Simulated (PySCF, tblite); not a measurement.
Isomers of C5H13NOSi. Method: GFN2-xTB as coded in tblite; computed harmonic values from a numerical Hessian at the method's own geometry, unscaled. This tight-binding method is rough: wavenumbers can miss measured ones by several per cent, in bad cases by 10 to 20. Modes of hydrogen on silicon can be 10 to 20 % off. One conformer each.

Electronic energies: PBE0/pcSseg-1 single points on the GFN2-xTB geometries (PySCF, gas phase).

```
                   SMILES  electronic energy, lowest = 0 (kJ/mol)
       N[Si@@H](O)C1CCCC1                                     0.0
  [H]/N=C\C(C)(C)[SiH2]OC                                   211.7
     CC[C@@H]1CCO[Si@H]1N                                    43.5
          CCO[SiH2]NC1CC1                                   191.7
       C=C(CC)[Si@H](N)OC                                   126.3
CC(C)[C@@H]([SiH3])C(N)=O                                   159.1
```

**Question.** How do GFN2-xTB zero-point energies change the relative energies?

**Answer.** 
```csv
SMILES,ZPE (kJ/mol),of it from modes above 1550 cm⁻¹,electronic (kJ/mol),"with ZPE, lowest = 0 (kJ/mol)",lowest mode (cm⁻¹),rings
N[Si@@H](O)C1CCCC1,465.7,237.8,0.0,0.0,26,1
CC[C@@H]1CCO[Si@H]1N,466.8,233.3,43.5,44.6,64,1
C=C(CC)[Si@H](N)OC,453.3,244.9,126.3,113.9,39,0
CC(C)[C@@H]([SiH3])C(N)=O,445.4,237.0,159.1,138.9,38,0
CCO[SiH2]NC1CC1,455.0,228.7,191.7,181.0,32,1
[H]/N=C\C(C)(C)[SiH2]OC,450.2,236.4,211.7,196.2,43,0
```

The zero-point energies span 21.4 kJ/mol, from `CC(C)[C@@H]([SiH3])C(N)=O` to `CC[C@@H]1CCO[Si@H]1N`. The order is unchanged.

**Question.** And how do the electronic energies of GFN2-xTB itself compare?

**Answer.** `N[Si@@H](O)C1CCCC1` 0.0; `CC[C@@H]1CCO[Si@H]1N` 18.5; `C=C(CC)[Si@H](N)OC` 133.8; `CC(C)[C@@H]([SiH3])C(N)=O` 158.1; `CCO[SiH2]NC1CC1` 63.9; `[H]/N=C\C(C)(C)[SiH2]OC` 153.1 kJ/mol, lowest = 0. Against the energies above, taken from the same isomer `N[Si@@H](O)C1CCCC1`, the largest difference is 127.8 kJ/mol.

**Question.** What do entropy and thermal enthalpy add at 298.15 K and 1 bar (rigid rotor, harmonic oscillator, one conformer each)?

**Answer.** 
```json
{"SMILES": "N[Si@@H](O)C1CCCC1", "point group": "C1", "symmetry number": "1", "S (J/(mol K))": "426.4", "H − H(0) (kJ/mol)": "30.02", "ZPE + H − H(0) − TS (kJ/mol)": "368.6"}
{"SMILES": "CC[C@@H]1CCO[Si@H]1N", "point group": "C1", "symmetry number": "1", "S (J/(mol K))": "405.7", "H − H(0) (kJ/mol)": "28.97", "ZPE + H − H(0) − TS (kJ/mol)": "374.9"}
{"SMILES": "C=C(CC)[Si@H](N)OC", "point group": "C1", "symmetry number": "1", "S (J/(mol K))": "460.2", "H − H(0) (kJ/mol)": "35.01", "ZPE + H − H(0) − TS (kJ/mol)": "351.1"}
{"SMILES": "CC(C)[C@@H]([SiH3])C(N)=O", "point group": "C1", "symmetry number": "1", "S (J/(mol K))": "435.3", "H − H(0) (kJ/mol)": "32.70", "ZPE + H − H(0) − TS (kJ/mol)": "348.3"}
{"SMILES": "CCO[SiH2]NC1CC1", "point group": "C1", "symmetry number": "1", "S (J/(mol K))": "438.1", "H − H(0) (kJ/mol)": "30.91", "ZPE + H − H(0) − TS (kJ/mol)": "355.2"}
{"SMILES": "[H]/N=C\\C(C)(C)[SiH2]OC", "point group": "C1", "symmetry number": "1", "S (J/(mol K))": "445.8", "H − H(0) (kJ/mol)": "33.52", "ZPE + H − H(0) − TS (kJ/mol)": "350.8"}
```

Wall-clock times with 21 atoms in the input: PBE0/pcSseg-1 NMR shielding in PySCF (6 runs), 43 to 82 s each. They ran on one thread of Arm Neoverse N1 or Arm Neoverse V1. The times give a sense of scale. The hosts were shared with other jobs, which can slow a run.
